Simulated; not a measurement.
input.yaml

```yaml
crystal:
  periodic: [false, false, false]
  atoms:
    - { symbol: B, position_ang: [-0.17237, -0.29523, -0.142451] }
    - { symbol: O, position_ang: [-0.54643, 0.204475, 1.097406] }
    - { symbol: H, position_ang: [-1.375261, -0.18215, 1.430357] }
    - { symbol: "N", position_ang: [0.989319, 0.170842, -0.764754] }
    - { symbol: H, position_ang: [1.57744, 0.888065, -0.333895] }
    - { symbol: H, position_ang: [1.301743, -0.16513, -1.672901] }
    - { symbol: Cl, position_ang: [-1.207302, -1.5393, -0.916607] }
    - { symbol: Br, position_ang: [1.542197, 2.476147, 2.034152] }
    - { symbol: H, position_ang: [0.473063, 1.497981, 1.813493] }
basis:
  gaussian: { orbitals: def2-SVP }
hamiltonian:
  xc: pbe
  dispersion: d4
neb:
  order_check: false
  images: 9
  f_tol: 0.05
  max_iterations: 60
  spring: 20.0
  final_atoms:
    - { symbol: B, position_ang: [0.15380416, 0.7781062, -0.46287196] }
    - { symbol: O, position_ang: [-0.13218367, -0.32489059, 2.22930559] }
    - { symbol: H, position_ang: [-0.98616957, -0.41210634, 1.763842] }
    - { symbol: "N", position_ang: [1.28994338, 0.09992277, -0.89157197] }
    - { symbol: H, position_ang: [1.24081757, -0.83723527, -1.29211806] }
    - { symbol: H, position_ang: [2.23221568, 0.4396037, -0.70119295] }
    - { symbol: Cl, position_ang: [-1.47532732, 0.12619464, -0.77696395] }
    - { symbol: Br, position_ang: [0.31949848, 2.54164384, 0.34932628] }
    - { symbol: H, position_ang: [-0.06019971, 0.64446105, 2.32704502] }
  initial_path:
    images:
      - { positions_ang: [[-0.17237, -0.29523, -0.142451], [-0.54643, 0.204475, 1.097406], [-1.375261, -0.18215, 1.430357], [0.989319, 0.170842, -0.764754], [1.57744, 0.888065, -0.333895], [1.301743, -0.16513, -1.672901], [-1.207302, -1.5393, -0.916607], [1.542197, 2.476147, 2.034152], [0.473063, 1.497981, 1.813493]] }
      - { positions_ang: [[-0.13490779, -0.23881611, -0.11369181], [-0.43907867, 0.16614491, 1.230121], [-1.28308389, -0.20423524, 1.56228668], [1.06490871, 0.14035824, -0.76287619], [1.63521998, 0.53291874, -0.46448707], [1.40000478, 0.05711864, -1.54659399], [-1.28221715, -1.24714476, -0.9233294], [1.24152077, 2.42448056, 1.76867881], [0.38003225, 1.42487502, 1.79469197]] }
      - { positions_ang: [[-0.09744558, -0.18240221, -0.08493261], [-0.33172733, 0.12781482, 1.36283599], [-1.19090678, -0.22632048, 1.69421635], [1.14049841, 0.10987448, -0.76099838], [1.69299997, 0.17777249, -0.59507913], [1.49826657, 0.27936727, -1.42028698], [-1.35713229, -0.95498953, -0.93005181], [0.94084454, 2.37281411, 1.50320563], [0.2870015, 1.35176905, 1.77589094]] }
      - { positions_ang: [[-0.05998336, -0.12598832, -0.05617342], [-0.224376, 0.08948473, 1.49555099], [-1.09872968, -0.24840572, 1.82614603], [1.21608812, 0.07939072, -0.75912057], [1.75077995, -0.17737377, -0.7256712], [1.59652835, 0.50161591, -1.29397997], [-1.43204744, -0.66283429, -0.93677421], [0.6401683, 2.32114767, 1.23773244], [0.19397076, 1.27866307, 1.75708991]] }
      - { positions_ang: [[-0.02252115, -0.06957443, -0.02741423], [-0.11702467, 0.05115465, 1.62826599], [-1.00655257, -0.27049097, 1.9580757], [1.29167782, 0.04890697, -0.75724275], [1.80855994, -0.53252002, -0.85626326], [1.69479013, 0.72386454, -1.16767296], [-1.50696259, -0.37067906, -0.94349661], [0.33949207, 2.26948123, 0.97225925], [0.10094001, 1.20555709, 1.73828888]] }
      - { positions_ang: [[0.01494106, -0.01316053, 0.00134497], [-0.00967333, 0.01282456, 1.76098098], [-0.91437546, -0.29257621, 2.09000538], [1.36726753, 0.01842321, -0.75536494], [1.86633992, -0.88766628, -0.98685533], [1.79305192, 0.94611318, -1.04136596], [-1.58187773, -0.07852382, -0.95021902], [0.03881584, 2.21781479, 0.70678607], [0.00790926, 1.13245111, 1.71948785]] }
      - { positions_ang: [[0.04271368, 0.14509281, -0.09149842], [-0.0341754, -0.05471847, 1.8546459], [-0.92873428, -0.31648223, 2.0247727], [1.3518027, 0.03472312, -0.78260635], [1.74123545, -0.87758008, -1.04790787], [1.88088467, 0.84481128, -0.97333135], [-1.56056765, -0.03758013, -0.915568], [0.09495237, 2.2825806, 0.63529411], [-0.00571253, 1.0348531, 1.84099928]] }
      - { positions_ang: [[0.0704863, 0.30334616, -0.1843418], [-0.05867747, -0.1222615, 1.94831082], [-0.94309311, -0.34038826, 1.95954003], [1.33633787, 0.05102303, -0.80984776], [1.61613098, -0.86749388, -1.10896042], [1.96871742, 0.74350939, -0.90529675], [-1.53925757, 0.00336356, -0.88091699], [0.15108889, 2.34734641, 0.56380215], [-0.01933433, 0.93725509, 1.96251072]] }
      - { positions_ang: [[0.09825892, 0.46159951, -0.27718519], [-0.08317953, -0.18980453, 2.04197575], [-0.95745193, -0.36429428, 1.89430735], [1.32087304, 0.06732294, -0.83708916], [1.49102651, -0.85740768, -1.17001297], [2.05655017, 0.64220749, -0.83726215], [-1.51794748, 0.04430725, -0.84626598], [0.20722542, 2.41211222, 0.49231019], [-0.03295612, 0.83965707, 2.08402215]] }
      - { positions_ang: [[0.12603154, 0.61985286, -0.37002857], [-0.1076816, -0.25734756, 2.13564067], [-0.97181075, -0.38820031, 1.82907468], [1.30540821, 0.08362286, -0.86433057], [1.36592204, -0.84732148, -1.23106551], [2.14438293, 0.5409056, -0.76922755], [-1.4966374, 0.08525095, -0.81161496], [0.26336195, 2.47687803, 0.42081824], [-0.04657791, 0.74205906, 2.20553359]] }
      - { positions_ang: [[0.15380416, 0.7781062, -0.46287196], [-0.13218367, -0.32489059, 2.22930559], [-0.98616957, -0.41210634, 1.763842], [1.28994338, 0.09992277, -0.89157197], [1.24081757, -0.83723527, -1.29211806], [2.23221568, 0.4396037, -0.70119295], [-1.47532732, 0.12619464, -0.77696395], [0.31949848, 2.54164384, 0.34932628], [-0.06019971, 0.64446105, 2.32704502]] }
```

Launched with:

```bash
$ dft run input.yaml --threads 4 --pin off --max-ram 5120MiB --backend cpu --events-out ev --progress --plain --runs-dir out
```

Hardware: 4 threads of Arm Neoverse V1, with other jobs on the host.

Q: Roughly how long does this run take, and how much memory?

A: 3.3 min, with a peak of 0.18 GiB, for 18 band iterations.
